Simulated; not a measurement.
C₆H₁₅NbO₃S⁻, that is NbS(OEt)3 with one electron more. Charge -1, multiplicity 2. Geometry PBE-D4/def2-SVP; atoms count from 1.

| atom | x (Å) | y (Å) | z (Å) |
| --- | --- | --- | --- |
| Nb1 | 0.060 | 0.196 | -0.115 |
| S2 | -0.180 | 1.134 | 1.905 |
| O3 | 1.141 | 0.764 | -1.671 |
| C4 | 2.042 | 1.805 | -1.903 |
| C5 | 3.214 | 1.809 | -0.917 |
| H6 | 2.440 | 1.717 | -2.947 |
| H7 | 1.526 | 2.800 | -1.856 |
| H8 | 3.921 | 2.640 | -1.131 |
| H9 | 2.831 | 1.923 | 0.119 |
| H10 | 3.767 | 0.848 | -0.968 |
| O11 | -1.682 | 0.469 | -0.970 |
| C12 | -3.020 | 0.200 | -0.679 |
| C13 | -3.642 | 1.280 | 0.205 |
| H14 | -3.599 | 0.114 | -1.636 |
| H15 | -3.120 | -0.794 | -0.167 |
| H16 | -4.695 | 1.033 | 0.463 |
| H17 | -3.046 | 1.379 | 1.137 |
| H18 | -3.626 | 2.263 | -0.312 |
| O19 | 1.201 | -1.326 | 0.364 |
| C20 | 1.283 | -2.210 | 1.438 |
| C21 | 0.135 | -3.223 | 1.462 |
| H22 | 2.257 | -2.762 | 1.385 |
| H23 | 1.282 | -1.637 | 2.400 |
| H24 | 0.227 | -3.917 | 2.326 |
| H25 | -0.834 | -2.685 | 1.539 |
| H26 | 0.117 | -3.821 | 0.527 |

In the def2 sets Nb takes a core potential; there is no spin–orbit coupling. Single mean-field runs in def2-TZVP are fitted with def2-universal-jkfit.

(1) Estimate the Mulliken populations from the PBE0/def2-TZVP orbitals of the program.

(2) Where does the spin sit?

(3) And the Mayer bond orders between heavy atoms (over 0.3)?

Results:

(1) 
```json
{"atom": "Nb1", "charge (e)": "1.14", "spin (α − β)": "1.02", "d electrons": "3.01"}
{"atom": "S2", "charge (e)": "-0.76", "spin (α − β)": "-0.02", "d electrons": "–"}
{"atom": "O3", "charge (e)": "-0.60", "spin (α − β)": "0.00", "d electrons": "–"}
{"atom": "C4", "charge (e)": "0.04", "spin (α − β)": "-0.01", "d electrons": "–"}
{"atom": "C5", "charge (e)": "-0.36", "spin (α − β)": "0.00", "d electrons": "–"}
{"atom": "H6", "charge (e)": "0.05", "spin (α − β)": "0.00", "d electrons": "–"}
{"atom": "H7", "charge (e)": "0.06", "spin (α − β)": "0.01", "d electrons": "–"}
{"atom": "H8", "charge (e)": "0.07", "spin (α − β)": "0.00", "d electrons": "–"}
{"atom": "H9", "charge (e)": "0.15", "spin (α − β)": "0.00", "d electrons": "–"}
{"atom": "H10", "charge (e)": "0.10", "spin (α − β)": "0.00", "d electrons": "–"}
{"atom": "O11", "charge (e)": "-0.59", "spin (α − β)": "-0.01", "d electrons": "–"}
{"atom": "C12", "charge (e)": "0.04", "spin (α − β)": "-0.02", "d electrons": "–"}
{"atom": "C13", "charge (e)": "-0.34", "spin (α − β)": "0.00", "d electrons": "–"}
{"atom": "H14", "charge (e)": "0.05", "spin (α − β)": "0.00", "d electrons": "–"}
{"atom": "H15", "charge (e)": "0.05", "spin (α − β)": "0.02", "d electrons": "–"}
{"atom": "H16", "charge (e)": "0.07", "spin (α − β)": "0.00", "d electrons": "–"}
{"atom": "H17", "charge (e)": "0.16", "spin (α − β)": "0.00", "d electrons": "–"}
{"atom": "H18", "charge (e)": "0.09", "spin (α − β)": "0.00", "d electrons": "–"}
{"atom": "O19", "charge (e)": "-0.58", "spin (α − β)": "0.00", "d electrons": "–"}
{"atom": "C20", "charge (e)": "0.06", "spin (α − β)": "0.00", "d electrons": "–"}
{"atom": "C21", "charge (e)": "-0.36", "spin (α − β)": "0.00", "d electrons": "–"}
{"atom": "H22", "charge (e)": "0.05", "spin (α − β)": "0.00", "d electrons": "–"}
{"atom": "H23", "charge (e)": "0.08", "spin (α − β)": "0.00", "d electrons": "–"}
{"atom": "H24", "charge (e)": "0.08", "spin (α − β)": "0.00", "d electrons": "–"}
{"atom": "H25", "charge (e)": "0.13", "spin (α − β)": "0.01", "d electrons": "–"}
{"atom": "H26", "charge (e)": "0.09", "spin (α − β)": "0.00", "d electrons": "–"}
```
Mulliken values depend strongly on the basis.

(2) Summed by element: Nb 1.02, S -0.02, O 0.00, C -0.03, H 0.03, of 1 unpaired in all. Largest on single atoms: Nb1 1.02, C12 -0.02, S2 -0.02.

(3) Nb1–S2 1.92 (2.24 Å); Nb1–O3 0.78 (1.98 Å); Nb1–O11 0.80 (1.96 Å); Nb1–O19 0.81 (1.96 Å); O3–C4 1.07 (1.40 Å); C4–C5 1.01 (1.53 Å); O11–C12 1.05 (1.39 Å); C12–C13 1.00 (1.53 Å); O19–C20 1.05 (1.39 Å); C20–C21 1.00 (1.53 Å).
